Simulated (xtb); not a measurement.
xtb input (GFN-FF):

```bash
xtb mol.xyz --gfnff --opt tight --chrg 0 --uhf 0
```
mol.xyz:
```
2

Cl    -0.00000000    -0.00000000    -1.77529694
I      0.00000000     0.00000000     0.56943487
```

Output:

```
-----------------------------------------------------------
     |                   =====================                   |
     |                           x T B                           |
     |                   =====================                   |
     |                         S. Grimme                         |
     |          Mulliken Center for Theoretical Chemistry        |
     |                    University of Bonn                     |
      -----------------------------------------------------------

   xtb is free software: you can redistribute it and/or modify it under
   the terms of the GNU Lesser General Public License as published by
   the Free Software Foundation, either version 3 of the License, or
   (at your option) any later version.

   xtb is distributed in the hope that it will be useful,
   but WITHOUT ANY WARRANTY; without even the implied warranty of
   MERCHANTABILITY or FITNESS FOR A PARTICULAR PURPOSE.  See the
   GNU Lesser General Public License for more details.

   Cite this work as:
   * C. Bannwarth, E. Caldeweyher, S. Ehlert, A. Hansen, P. Pracht,
     J. Seibert, S. Spicher, S. Grimme, WIREs Comput. Mol. Sci., 2020, 11,
     e01493. DOI: 10.1002/wcms.1493

   for GFN2-xTB:
   * C. Bannwarth, S. Ehlert and S. Grimme., J. Chem. Theory Comput., 2019,
     15, 1652-1671. DOI: 10.1021/acs.jctc.8b01176
   for GFN1-xTB:
   * S. Grimme, C. Bannwarth, P. Shushkov, J. Chem. Theory Comput., 2017,
     13, 1989-2009. DOI: 10.1021/acs.jctc.7b00118
   for GFN0-xTB:
   * P. Pracht, E. Caldeweyher, S. Ehlert, S. Grimme, ChemRxiv, 2019, preprint.
     DOI: 10.26434/chemrxiv.8326202.v1
   for GFN-FF:
   * S. Spicher and S. Grimme, Angew. Chem. Int. Ed., 2020, 59, 15665-15673.
     DOI: 10.1002/anie.202004239

   for ALPB and GBSA implicit solvation:
   * S. Ehlert, M. Stahn, S. Spicher, S. Grimme, J. Chem. Theory Comput.,
     2021, 17, 4250-4261. DOI: 10.1021/acs.jctc.1c00471

   for ddCOSMO and CPCM-X implicit solvation:
   * M. Stahn, S. Ehlert, S. Grimme, J. Phys. Chem. A,
     2023, XX, XXXX-XXXX. DOI: 10.1021/acs.jpca.3c04382

   for DFT-D4:
   * E. Caldeweyher, C. Bannwarth and S. Grimme, J. Chem. Phys., 2017,
     147, 034112. DOI: 10.1063/1.4993215
   * E. Caldeweyher, S. Ehlert, A. Hansen, H. Neugebauer, S. Spicher,
     C. Bannwarth and S. Grimme, J. Chem. Phys., 2019, 150, 154122.
     DOI: 10.1063/1.5090222
   * E. Caldeweyher, J.-M. Mewes, S. Ehlert and S. Grimme, Phys. Chem. Chem. Phys.
     2020, 22, 8499-8512. DOI: 10.1039/D0CP00502A

   for sTDA-xTB:
   * S. Grimme and C. Bannwarth, J. Chem. Phys., 2016, 145, 054103.
     DOI: 10.1063/1.4959605

   in the mass-spec context:
   * V. Asgeirsson, C. Bauer and S. Grimme, Chem. Sci., 2017, 8, 4879.
[...]

........................................................................
.............................. CYCLE    5 ..............................
........................................................................
     iter. time                 ...        0 min,  0.000 sec
 * total energy  :    -0.0444444 Eh     change       -0.5319175E-06 Eh
   gradient norm :     0.0000032 Eh/α   predicted    -0.3516443E-06 ( -33.89%)
   displ. norm   :     0.0000179 α      lambda        0.4013221E-09
   maximum displ.:     0.0000179 α      in ANC's #1, #1, #1, ...

   *** GEOMETRY OPTIMIZATION CONVERGED AFTER 5 ITERATIONS ***

------------------------------------------------------------------------
 total energy gain   :        -0.0000069 Eh       -0.0043 kcal/mol
 total RMSD          :         0.0062182 a0        0.0033 Å
 total power (kW/mol):        -0.0036192 (step)  -48.8401 (real)
------------------------------------------------------------------------

 ANCopt (total)                0 d,  0 h,  0 min,  0.000 sec
 optimizer setup                ...        0 min,  0.000 sec ( 11.601%)
 model hessian                  ...        0 min,  0.000 sec (  3.509%)
 ANC generation                 ...        0 min,  0.000 sec ( 15.869%)
 coordinate transformation      ...        0 min,  0.000 sec (  2.723%)
 single point calculation       ...        0 min,  0.000 sec ( 13.215%)
 optimization log               ...        0 min,  0.000 sec ( 11.308%)
 hessian update                 ...        0 min,  0.000 sec (  1.252%)
 rational function              ...        0 min,  0.000 sec ( 16.601%)

================
 final structure:
================
2
 xtb: 6.7.1 (edcfbbe)
Cl           0.00000000000000        0.00000000000000       -1.77200642969685
I            0.00000000000000        0.00000000000000        0.56614435969685
Note: The following floating-point exceptions are signalling: IEEE_DIVIDE_BY_ZERO IEEE_UNDERFLOW_FLAG IEEE_DENORMAL
normal termination of xtb

 Bond Distances (Angstroems)
 ---------------------------
Cl1-I2=2.3382        I2-Cl1=2.3382
 I  Cl Rav=2.3382 sigma=0.0000  Rmin=2.3382  Rmax=2.3382     1

 selected bond angles (degree)
 --------------------

 selected dihedral angles (degree)
 ---------------------------------

           -------------------------------------------------
          |                Final Singlepoint                |
           -------------------------------------------------
         :::::::::::::::::::::::::::::::::::::::::::::::::::::
         ::                     SUMMARY                     ::
         :::::::::::::::::::::::::::::::::::::::::::::::::::::
         :: total energy              -0.044444418460 Eh    ::
         :: gradient norm              0.000003187119 Eh/a0 ::
         ::.................................................::
         :: bond energy               -0.047727288621 Eh    ::
         :: angle energy               0.000000000000 Eh    ::
         :: torsion energy             0.000000000000 Eh    ::
         :: repulsion energy           0.005350788787 Eh    ::
         :: electrostat energy        -0.001427130684 Eh    ::
         :: dispersion energy         -0.000640787941 Eh    ::
         :: HB energy                  0.000000000000 Eh    ::
         :: XB energy                  0.000000000000 Eh    ::
         :: bonded atm energy          0.000000000000 Eh    ::
         :: external energy            0.000000000000 Eh    ::
         :: add. restraining           0.000000000000 Eh    ::
         :: total charge               0.000000000000 e     ::
         :::::::::::::::::::::::::::::::::::::::::::::::::::::

           -------------------------------------------------
          |                Property Printout                |
           -------------------------------------------------

molecular dipole:
                 x           y           z       tot (Debye)
 q only:       -0.000      -0.000       0.372       0.946
           -------------------------------------------------
          |                Geometry Summary                 |
           -------------------------------------------------

      molecular mass/u    :      162.3574095
   center of mass at/Å    :        0.0000000       0.0000000       0.0555775
  moments of inertia/u·Å² :        0.0000000E+00   0.1514963E+03   0.1514963E+03
rotational constants/cm⁻¹ :             Infinity   0.1112742E+00   0.1112742E+00

 * 1 selected distances

     #   Z          #   Z                                           value/Å
     0   0          0   0                                         0.0000000 (max)

 * 0 distinct bonds (by element types)

   Z      Z             #   av. dist./Å        max./Å        min./Å

optimized geometry written to: xtbopt.xyz

           -------------------------------------------------
          | TOTAL ENERGY               -0.044444418460 Eh   |
          | GRADIENT NORM               0.000003187119 Eh/α |
           -------------------------------------------------
########################################################################
[WARNING] Runtime exception occurred
-1- gfnff_setup: Could not read topology file.
########################################################################

------------------------------------------------------------------------
------------------------------------------------------------------------
 total:
 SCF:
 ANC optimizer:
```
